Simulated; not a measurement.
# Nudged elastic band run: F₄H₂Ti

The input (input.yaml):

```yaml
crystal:
  periodic: [false, false, false]
  atoms:
    - { symbol: Ti, position_ang: [0.326703, 0.0, -0.078264] }
    - { symbol: F, position_ang: [0.372862, 0.0, 1.669796] }
    - { symbol: F, position_ang: [1.961267, 0.0, -0.685057] }
    - { symbol: F, position_ang: [-0.490379, 1.427115, -0.659626] }
    - { symbol: F, position_ang: [-0.490379, -1.427115, -0.659626] }
    - { symbol: H, position_ang: [-2.757809, 0.0, 1.233361] }
    - { symbol: H, position_ang: [-2.217866, 0.0, 1.780017] }
basis:
  gaussian: { orbitals: def2-SVP }
hamiltonian:
  xc: pbe
neb:
  order_check: false
  images: 5
  f_tol: 0.05
  max_iterations: 60
  final_atoms:
    - { symbol: Ti, position_ang: [0.32180808, 0.26102209, -0.20312045] }
    - { symbol: F, position_ang: [0.09145534, 0.77937223, 1.44811053] }
    - { symbol: F, position_ang: [1.80747261, -0.64494763, -0.32028244] }
    - { symbol: F, position_ang: [0.41592865, 1.66171776, -1.23794793] }
    - { symbol: F, position_ang: [-1.00928651, -0.74627781, -0.71650699] }
    - { symbol: H, position_ang: [-2.58963509, -0.86032611, 1.5165904] }
    - { symbol: H, position_ang: [-2.33334409, -0.45056053, 2.11375787] }
  initial_path:
    images:
      - { positions_ang: [[0.326703, 0.0, -0.078264], [0.372862, 0.0, 1.669796], [1.961267, 0.0, -0.685057], [-0.490379, 1.427115, -0.659626], [-0.490379, -1.427115, -0.659626], [-2.757809, 0.0, 1.233361], [-2.217866, 0.0, 1.780017]] }
      - { positions_ang: [[0.21935978, 0.0, -0.05017585], [0.24091724, 0.0, 1.84180572], [1.88683223, 0.0, -0.6505267], [-0.61006242, 1.44917667, -0.6445109], [-0.61006242, -1.44917667, -0.6445109], [-2.47226299, 0.0, 1.02640077], [-1.95032243, 0.0, 1.72211887]] }
      - { positions_ang: [[0.11201657, 0.0, -0.02208769], [0.10897248, 0.0, 2.01381544], [1.81239745, 0.0, -0.6159964], [-0.72974583, 1.47123833, -0.6293958], [-0.72974583, -1.47123833, -0.6293958], [-2.18671698, 0.0, 0.81944053], [-1.68277886, 0.0, 1.66422073]] }
      - { positions_ang: [[0.00467335, 0.0, 0.00600046], [-0.02297228, 0.0, 2.18582516], [1.73796268, 0.0, -0.58146611], [-0.84942925, 1.4933, -0.61428071], [-0.84942925, -1.4933, -0.61428071], [-1.90117097, 0.0, 0.6124803], [-1.41523528, 0.0, 1.6063226]] }
      - { positions_ang: [[0.11038493, 0.08700736, -0.06370651], [0.01517026, 0.25979074, 1.93992028], [1.76113265, -0.21498254, -0.49440489], [-0.42764328, 1.54943925, -0.82216978], [-0.902715, -1.2442926, -0.64835613], [-2.13065901, -0.28677537, 0.91385033], [-1.72127155, -0.15018684, 1.77546769]] }
      - { positions_ang: [[0.21609651, 0.17401472, -0.13341348], [0.0533128, 0.51958149, 1.69401541], [1.78430263, -0.42996509, -0.40734366], [-0.00585732, 1.60557851, -1.03005885], [-0.95600075, -0.99528521, -0.68243156], [-2.36014705, -0.57355074, 1.21522037], [-2.02730782, -0.30037369, 1.94461278]] }
      - { positions_ang: [[0.32180808, 0.26102209, -0.20312045], [0.09145534, 0.77937223, 1.44811053], [1.80747261, -0.64494763, -0.32028244], [0.41592865, 1.66171776, -1.23794793], [-1.00928651, -0.74627781, -0.71650699], [-2.58963509, -0.86032611, 1.5165904], [-2.33334409, -0.45056053, 2.11375787]] }
```

Launched with:

```bash
$ dft run input.yaml --threads 2 --pin off --max-ram 3072MiB --backend cpu --events-out ev --progress --plain --runs-dir out
```

Output, in part (warnings, iteration lines, the closing report on the highest movable image, with atoms numbered from 0):

```
NEB end point (image 0): max|allowed force component| = 5.595e-3 eV/Å (the criterion of neb.relax_end_points is 1.000e-2)
NEB end point (image 6): max|allowed force component| = 5.738e-3 eV/Å (the criterion of neb.relax_end_points is 1.000e-2)
WARN: NEB: the barrier is in doubt: the path turns back at the climbing image. Check it with more images (neb.images), a lower neb.f_tol or relaxed end points
NEB iter   1: max|band force component| = 3.728e0 eV/Å  barrier→ = 2.7752 eV  barrier← = 2.7736 eV  Δτ_max = 0.2000 Å  (330 SCF iters)
NEB iter   2: max|band force component| = 6.351e0 eV/Å  barrier→ = 1.4547 eV  barrier← = 1.4531 eV  Δτ_max = 0.1004 Å  (175 SCF iters)
NEB iter   3: max|band force component| = 1.928e0 eV/Å  barrier→ = 1.0320 eV  barrier← = 1.0304 eV  Δτ_max = 0.1998 Å  (159 SCF iters)
NEB iter   4: max|band force component| = 1.912e0 eV/Å  barrier→ = 0.6188 eV  barrier← = 0.6172 eV  Δτ_max = 0.1000 Å  (174 SCF iters)
NEB iter   5: max|band force component| = 1.386e0 eV/Å  barrier→ = 0.4850 eV  barrier← = 0.4833 eV  Δτ_max = 0.1974 Å  (150 SCF iters)
NEB iter   6: max|band force component| = 1.621e0 eV/Å  barrier→ = 0.2042 eV  barrier← = 0.2026 eV  Δτ_max = 0.2000 Å  (157 SCF iters)
NEB iter   7: max|band force component| = 1.481e0 eV/Å  barrier→ = 0.0880 eV  barrier← = 0.0864 eV  Δτ_max = 0.2000 Å  (159 SCF iters)
NEB iter   8: max|band force component| = 1.011e0 eV/Å  barrier→ = 0.0415 eV  barrier← = 0.0399 eV  Δτ_max = 0.1999 Å  (153 SCF iters)
NEB iter   9: max|band force component| = 1.090e0 eV/Å  barrier→ = 0.0304 eV  barrier← = 0.0287 eV  Δτ_max = 0.1997 Å  (144 SCF iters)
NEB iter  10: max|band force component| = 2.464e-1 eV/Å  barrier→ = 0.0100 eV  barrier← = 0.0084 eV  CI = image 4  Δτ_max = 0.2000 Å  (155 SCF iters)
NEB iter  11: max|band force component| = 3.785e-1 eV/Å  barrier→ = 0.0066 eV  barrier← = 0.0050 eV  CI = image 5  Δτ_max = 0.1009 Å  (151 SCF iters)
NEB iter  12: max|band force component| = 1.319e-1 eV/Å  barrier→ = 0.0037 eV  barrier← = 0.0020 eV  CI = image 4  Δτ_max = 0.0898 Å  (146 SCF iters)
NEB iter  13: max|band force component| = 2.687e-2 eV/Å  barrier→ = 0.0020 eV  barrier← = 0.0003 eV  CI = image 4  Δτ_max = 0.0661 Å  (250 SCF iters)
NEB iter  14: max|band force component| = 1.319e-1 eV/Å  barrier→ = 0.0017 eV  barrier← = 0.0001 eV  CI = image 5  Δτ_max = 0.0529 Å  (28 SCF iters)
NEB iter  15: max|band force component| = 2.606e-2 eV/Å  barrier→ = 0.0017 eV  barrier← = 0.0000 eV  CI = image 5  Δτ_max = 0.0000 Å  (276 SCF iters)
Total energy: -33995.21015698 eV, -1249.3009304880 hartree
Atom 0 at     0.338814     0.235150    -0.172602 Å, force     0.013448     0.009301    -0.002598 eV/Å
Atom 1 at     0.223624     0.642611     1.520161 Å, force    -0.005528    -0.004642    -0.003791 eV/Å
Atom 2 at     1.886048    -0.508859    -0.477515 Å, force     0.003015    -0.002624    -0.002067 eV/Å
Atom 3 at     0.201775     1.689770    -1.124539 Å, force    -0.001013     0.001361    -0.001102 eV/Å
Atom 4 at    -0.932519    -0.874000    -0.628179 Å, force    -0.003265    -0.001545     0.006254 eV/Å
Atom 5 at    -2.566965    -0.778653     1.411163 Å, force    -0.003840     0.000461     0.003874 eV/Å
Atom 6 at    -2.446379    -0.406018     2.072113 Å, force    -0.002818    -0.002312    -0.000570 eV/Å
Dipole moment:     0.001371    -0.000101     0.001637 e Å
```

The run converged. The band force fell under the threshold earlier too, but the program's further tests of the path sent the band on. The top lies less than 8 meV above the higher end, about what the thresholds resolve: the motion is nearly free. A vibrational analysis at the climbing image gives no mode beyond 40i cm⁻¹: the surface is too flat there to confirm a saddle point.

Final band:

| image | path coordinate (Å) | energy (kcal/mol) |
| --- | --- | --- |
| 0 | 0.00 | 0.0 |
| 1 | 0.49 | 0.0 |
| 2 | 0.98 | 0.0 |
| 3 | 1.48 | 0.0 |
| 4 | 1.97 | 0.0 |
| 5 | 2.46 | 0.0 |
| 6 | 2.91 | 0.0 |

The run took 2.4 min on 2 threads of Arm Neoverse V1, on a shared host, peak memory 0.15 GiB.
